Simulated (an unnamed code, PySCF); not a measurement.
This triplet is an excited state, 2.24 eV above the relaxed singlet at the level frozen-core CCSD(T)/cc-pVTZ // PBE0-D3(BJ)/def2-TZVP (unnamed code).

Method: PBE-D3(BJ)/def2-TZVP // PBE0-D3(BJ)/def2-TZVP in PySCF.

```python
import json, numpy as np
from pyscf import gto, dft
from fastk import lowrank_exchange
atoms = """
N      2.892883    -0.341344     0.326151
C      1.834310     0.092582     0.149526
Ge     0.162199     0.945184    -0.147515
N     -1.243243    -0.252062    -0.191324
H     -1.923218    -0.134515     0.550233
H     -1.722931    -0.309848    -1.081632
"""
def scf(charge, spin, dm0=None):
    mol = gto.M(atom=atoms, basis='def2-tzvp', ecp={}, charge=charge, spin=spin, verbose=4, max_memory=2520)
    mf = dft.KS(mol, xc='pbe').density_fit(auxbasis="def2-universal-jkfit")
    mf.disp = 'd3bj'
    mf.grids.level = 3
    mf.conv_tol = 1e-8
    mf.max_cycle = 60
    mf.kernel(dm0)
    if not mf.converged:
        mf = mf.newton().run(mf.mo_coeff, mf.mo_occ).undo_soscf()
    return mf
mf = scf(0, 2)
lowrank_exchange(mf)  # same exchange matrices as the stock routine, built faster for response steps
mo, _, stable, _ = mf.stability(return_status=True)
if not stable:
    mf.kernel(mf.make_rdm1(mo, mf.mo_occ))
e, occ = np.ravel(mf.mo_energy), np.ravel(mf.mo_occ)
ev = 27.211386245988
occupied, empty = np.sort(e[occ > 0]) * ev, np.sort(e[occ == 0]) * ev
print("highest occupied levels (eV):", np.round(occupied[-6:], 3))
print("lowest empty levels (eV):", np.round(empty[:6], 3))
res = dict(converged=bool(mf.converged), energy=mf.e_tot, dispersion=float(mf.get_dispersion()) if mf.do_disp() else 0.0, nlc=bool(mf.do_nlc()), nao=mf.mol.nao, cycles=mf.cycles,
           occupied=occupied[-8:].tolist(), empty=empty[:8].tolist(), dipole=mf.dip_moment().tolist(), s2=float(mf.spin_square()[0]),
           mulliken=mf.mulliken_pop(verbose=3)[1].tolist(), meta_lowdin=mf.mulliken_meta(verbose=3)[1].tolist())
res["spin_pop"] = mf.mulliken_spin_pop(verbose=3)[1].tolist()
json.dump(res, open("result.json", "w"))
```

Output (fastk is a local helper that only speeds up exchange builds; the second block of atomic charges is the meta-Löwdin one):

```
nuclear repulsion = 213.669008479615
number of shells = 57
number of NR pGTOs = 254
number of NR cGTOs = 153
basis = def2-tzvp
ecp = {}

******** <class 'pyscf.df.df_jk.DFUKS'> ********
method = DFUKS
initial guess = minao
damping factor = 0
level_shift factor = 0
DIIS = <class 'pyscf.scf.diis.CDIIS'>
diis_start_cycle = 1
diis_space = 8
diis_damp = 0
SCF conv_tol = 1e-08
SCF conv_tol_grad = None
SCF max_cycles = 60
direct_scf = False
number electrons alpha = 28  beta = 26
XC library pyscf.dft.libxc version 7.1.2
    S. Lehtola, C. Steigemann, M. J. T. Oliveira, and M. A. L. Marques,  SoftwareX 7, 1–5 (2018)
XC functionals = pbe
    J. P. Perdew, K. Burke, and M. Ernzerhof,  Phys. Rev. Lett. 77, 3865 (1996)
    J. P. Perdew, K. Burke, and M. Ernzerhof,  Phys. Rev. Lett. 78, 1396 (1997)
    J. P. Perdew, K. Burke, and M. Ernzerhof,  Phys. Rev. Lett. 77, 3865 (1996)
    J. P. Perdew, K. Burke, and M. Ernzerhof,  Phys. Rev. Lett. 78, 1396 (1997)
radial grids:
    Treutler-Ahlrichs [JCP 102, 346 (1995); DOI:10.1063/1.469408] (M4) radial grids

becke partition: Becke, JCP 88, 2547 (1988); DOI:10.1063/1.454033
grids dens level: 3
symmetrized grids: False
small_rho_cutoff = 0
tot grids = 82184
Calc dispersion correction with DFTD3.
Parameters: xc=pbe, version=d3bj, atm=False
init E= -2225.0068413779
  alpha nocc = 28  HOMO = -0.147068549699814  LUMO = -0.0856921056843589
  beta  nocc = 26  HOMO = -0.328787041600631  LUMO = -0.222634874418443

WARN: HOMO -0.147068549699814 >= LUMO -0.222634874418443

cycle= 1 E= -2225.14462642322  delta_E= -0.138  |g|= 0.755  |ddm|= 1.67
  alpha nocc = 28  HOMO = -0.136740356657164  LUMO = -0.0324831790696862
  beta  nocc = 26  HOMO = -0.177748760771412  LUMO = -0.135437953389136
  HOMO = -0.136740356657  LUMO = -0.135437953389  gap/eV = 0.03544
cycle= 2 E= -2223.23217579545  delta_E= 1.91  |g|= 1.92  |ddm|= 2.14
  alpha nocc = 28  HOMO = -0.15106563718183  LUMO = -0.0584267442452671
  beta  nocc = 26  HOMO = -0.231018749291035  LUMO = -0.149971568375012
  HOMO = -0.151065637182  LUMO = -0.149971568375  gap/eV = 0.02977
cycle= 3 E= -2224.99879874138  delta_E= -1.77  |g|= 0.808  |ddm|= 2.01
  alpha nocc = 28  HOMO = -0.156600052254252  LUMO = -0.0486878087637024
  beta  nocc = 26  HOMO = -0.283380849775498  LUMO = -0.183383061915983

WARN: HOMO -0.156600052254252 >= LUMO -0.183383061915983

cycle= 4 E= -2225.30106336579  delta_E= -0.302  |g|= 0.122  |ddm|= 0.533
  alpha nocc = 28  HOMO = -0.178183647987549  LUMO = -0.0445280840075846
  beta  nocc = 26  HOMO = -0.275513316930306  LUMO = -0.193200628768761

WARN: HOMO -0.178183647987549 >= LUMO -0.193200628768761

cycle= 5 E= -2225.29392882259  delta_E= 0.00713  |g|= 0.175  |ddm|= 0.329
  alpha nocc = 28  HOMO = -0.173731443368546  LUMO = -0.0492260390700139
  beta  nocc = 26  HOMO = -0.291146135623524  LUMO = -0.197365101662523

WARN: HOMO -0.173731443368546 >= LUMO -0.197365101662523

cycle= 6 E= -2225.31020967653  delta_E= -0.0163  |g|= 0.0538  |ddm|=  0.2
  alpha nocc = 28  HOMO = -0.17252691294976  LUMO = -0.0500495229545201
  beta  nocc = 26  HOMO = -0.2866430985109  LUMO = -0.193587394715667

WARN: HOMO -0.17252691294976 >= LUMO -0.193587394715667

cycle= 7 E= -2225.31172851237  delta_E= -0.00152  |g|= 0.0212  |ddm|= 0.063
  alpha nocc = 28  HOMO = -0.171666840716568  LUMO = -0.0488325083940921
  beta  nocc = 26  HOMO = -0.285768096582247  LUMO = -0.192182238175985

WARN: HOMO -0.171666840716568 >= LUMO -0.192182238175985

cycle= 8 E= -2225.31194359069  delta_E= -0.000215  |g|= 0.00284  |ddm|= 0.0153
  alpha nocc = 28  HOMO = -0.172307687611099  LUMO = -0.0492335508749662
  beta  nocc = 26  HOMO = -0.286008723099457  LUMO = -0.192489255811275

WARN: HOMO -0.172307687611099 >= LUMO -0.192489255811275

cycle= 9 E= -2225.31194667864  delta_E= -3.09e-06  |g|= 0.00153  |ddm|= 0.00536
  alpha nocc = 28  HOMO = -0.172096981440156  LUMO = -0.049078207877308
  beta  nocc = 26  HOMO = -0.286018094636555  LUMO = -0.192330349876535

WARN: HOMO -0.172096981440156 >= LUMO -0.192330349876535

cycle= 10 E= -2225.31194827931  delta_E= -1.6e-06  |g|= 0.000301  |ddm|= 0.00259
  alpha nocc = 28  HOMO = -0.172139145991665  LUMO = -0.0490888763280672
  beta  nocc = 26  HOMO = -0.286030126721807  LUMO = -0.192359360444762

WARN: HOMO -0.172139145991665 >= LUMO -0.192359360444762

cycle= 11 E= -2225.31194835335  delta_E= -7.4e-08  |g|= 9.28e-05  |ddm|= 0.000503
  alpha nocc = 28  HOMO = -0.172138678504357  LUMO = -0.0490887726145033
  beta  nocc = 26  HOMO = -0.286023939995714  LUMO = -0.192352330738178

WARN: HOMO -0.172138678504357 >= LUMO -0.192352330738178

cycle= 12 E= -2225.31194835949  delta_E= -6.14e-09  |g|= 3.48e-05  |ddm|= 0.000133
  alpha nocc = 28  HOMO = -0.172137808411406  LUMO = -0.0490870798586727
  beta  nocc = 26  HOMO = -0.286030609397206  LUMO = -0.192357356315835

WARN: HOMO -0.172137808411406 >= LUMO -0.192357356315835

Extra cycle  E= -2225.31194835851  delta_E= 9.8e-10  |g|= 6.73e-05  |ddm|= 9.6e-05
converged SCF energy = -2225.31194835851  <S^2> = 2.0035782  2S+1 = 3.0023845
uhf_internal: lowest eigs of H = [0.79122975 0.79432252 0.81326481]
<class 'pyscf.df.df_jk.DFUKS'> wavefunction is stable in the internal stability analysis
highest occupied levels (eV): [-8.351 -8.274 -8.272 -7.783 -6.543 -4.684]
lowest empty levels (eV): [-5.234 -3.179 -1.732 -1.336 -0.01   0.038]
Calc dispersion correction with DFTD3.
Parameters: xc=pbe, version=d3bj, atm=False
Dipole moment(X, Y, Z, Debye): -5.24482,  1.17281, -0.77007
 ** Mulliken atomic charges   ( Nelec_alpha | Nelec_beta ) **
charge of  0N =      0.00496  (     3.59103      3.40401 )
charge of  1C =     -0.14571  (     3.08456      3.06115 )
charge of  2Ge =      0.11093  (    16.68685     15.20222 )
charge of  3N =     -0.47316  (     3.88940      3.58376 )
charge of  4H =      0.25149  (     0.37408      0.37443 )
charge of  5H =      0.25149  (     0.37408      0.37443 )
 ** Mulliken pop alpha/beta on meta-lowdin orthogonal AOs **
 ** Mulliken atomic charges   ( Nelec_alpha | Nelec_beta ) **
charge of  0N =     -0.17776  (     3.68086      3.49690 )
charge of  1C =     -0.10057  (     3.07660      3.02397 )
charge of  2Ge =      0.31494  (    16.55219     15.13287 )
charge of  3N =     -0.53626  (     3.93673      3.59953 )
charge of  4H =      0.24983  (     0.37681      0.37337 )
charge of  5H =      0.24983  (     0.37681      0.37337 )
 ** Mulliken Spin Density (per atom)  **
spin density of  0 N =      0.18701
spin density of  1 C =      0.02342
spin density of  2 Ge =      1.48462
spin density of  3 N =      0.30563
spin density of  4 H =     -0.00034
spin density of  5 H =     -0.00035
```

Cost: around 2.5 core-minutes (rough).
